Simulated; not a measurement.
Values are calculated unless marked as measured or tabulated.
Mg2+, configuration [Ne] (the NIST ground configuration). Level of theory: scalar-relativistic Kohn-Sham, RPBE, spin-polarised, spherical densities, finite nucleus; Fermi nuclear charge, rms radius 3.057 fm (a radial shooting solver on a logarithmic mesh with Libxc functionals).

Local quantities along the radius. ELF = 1/(1 + alpha^2) is the electron localisation function; alpha = (tau - tau_W)/tau_unif compares the Pauli kinetic energy density with that of the uniform gas (summed over spins); r v_xc is r times the local exchange-correlation potential of spin up (hartree bohr). tau is taken from the large components.

r (bohr)	ELF	alpha	r v_xc
0.008505	1.000	0.008067	-0.1172
0.01047	1.000	0.008574	-0.1347
0.01279	1.000	0.009228	-0.1546
0.01575	1.000	0.01015	-0.1790
0.01923	1.000	0.01137	-0.2061
0.02368	1.000	0.01315	-0.2385
0.02892	1.000	0.01563	-0.2736
0.03561	1.000	0.01951	-0.3136
0.04349	0.999	0.02537	-0.3548
0.05355	0.999	0.03548	-0.3986
0.06541	0.997	0.05269	-0.4392
0.08053	0.993	0.08693	-0.4763
0.09836	0.976	0.1552	-0.5025
0.1211	0.910	0.3141	-0.5155
0.1479	0.695	0.6619	-0.5126
0.1821	0.349	1.365	-0.4965
0.2224	0.193	2.044	-0.4739
0.2739	0.233	1.812	-0.5180
0.3345	0.454	1.097	-0.6390
0.4118	0.709	0.6411	-0.7493
0.503	0.826	0.4586	-0.8255
0.6193	0.865	0.3950	-0.8625
0.7564	0.861	0.4025	-0.8498
0.9314	0.812	0.4805	-0.7775
1.138	0.693	0.6655	-0.6439
1.401	0.449	1.107	-0.4889
1.711	0.179	2.138	-0.5085
2.106	0.036	5.192	-0.4462
2.572	0.004	15.55	-0.2636

On this mesh the ELF has minima near r = 0.25 bohr, which separate the shells, and maxima near 0.68 (0.87).

Timing: the run behind this took 0.1 s of wall time on one thread of Arm Neoverse N1. The host was shared with other jobs.
